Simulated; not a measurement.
Species: Th2+. Configuration: [Rn] 5f1 6d1.

Method: Dirac Kohn-Sham, PBEsol, spin-unpolarised, spherical densities, finite nucleus; open shells fill j = l - 1/2 first; Fermi nuclear charge, rms radius 5.7848 fm; computed with a radial shooting solver on a logarithmic mesh with Libxc functionals.

Energy parts (eV):
| part | energy |
|---|---|
| total | -721506.14 |
| kinetic | 872371.31 |
| electron-nucleus | -1850968.55 |
| Hartree | 269406.07 |
| exchange-correlation | -12314.97 |

Orbitals (lengths in bohr, moments of r in powers of bohr; <r^-3> diverges for s and p1/2):
orbital  occ.  eigenvalue (eV)       <r^4>   <1/r>      <r>  <r^-3>
1s1/2       2        -109637.4   2.207e-07   117.8  0.01411       -
2s1/2       2        -20317.45  0.00003027   29.65  0.05849       -
2p1/2       2        -19597.59  0.00001739   29.63  0.04747       -
2p3/2       4        -16166.76  0.00003172   22.21  0.05742   32610
3s1/2       2        -5096.892    0.001079   10.81   0.1522       -
3p1/2       2        -4765.496   0.0009171   10.73   0.1431       -
3p3/2       4        -3979.816    0.001422   8.774   0.1610    8010
3d3/2       4        -3443.262   0.0009059   8.678   0.1390    1422
3d5/2       6        -3281.936    0.001028   8.274   0.1444    1108
4s1/2       2        -1286.643     0.02221   4.631   0.3317       -
4p1/2       2        -1137.619     0.02273   4.524   0.3304       -
4p3/2       4        -935.0534     0.03402   3.849   0.3665    2085
4d3/2       4        -694.4192     0.03631   3.667   0.3644   345.2
4d5/2       6        -656.9366     0.04066   3.525   0.3754   261.9
4f5/2       6        -341.1778     0.04574   3.248   0.3677   63.47
4f7/2       8        -331.6230     0.04837   3.195   0.3732   59.57
5s1/2       2        -289.5540      0.4190   2.035   0.6986       -
5p1/2       2        -232.6858      0.5113   1.924   0.7292       -
5p3/2       4        -186.2631      0.7747   1.676   0.8090   475.6
5d3/2       4        -102.8527       1.393   1.448   0.9171   63.66
5d5/2       6         -96.0623       1.581   1.396   0.9461   47.64
6s1/2       2         -55.4828       10.43  0.8529    1.555       -
6p1/2       2         -39.4059       17.05  0.7529    1.741       -
6p3/2       4         -31.8770       27.73  0.6542    1.966   74.77
6d3/2       1         -13.9593       129.6  0.4508    2.809   5.725
5f5/2       1         -13.7543       24.84  0.8209    1.640   4.243
6d5/2       0         -13.3572       149.0  0.4338    2.910   4.218
5f7/2       0         -13.1572       28.22  0.7986    1.688   3.854

The highest occupied level is 5f5/2 at -13.754 eV. For comparison, the ionisation energy in NIST's Atomic Spectra Database is 18.32 eV (semi-empirical). In exact Kohn-Sham theory the highest level is minus the ionisation energy, but local and semilocal functionals leave it too shallow, through self-interaction and a potential that decays too fast; potentials with the right tail come closer.

Beside tabulated values, note that spin-unpolarised runs miss the spin-polarisation part of the exchange energy of open shells.

Time and hardware: the calculation behind this took 0.26 s of wall time on one thread (processor not recorded).
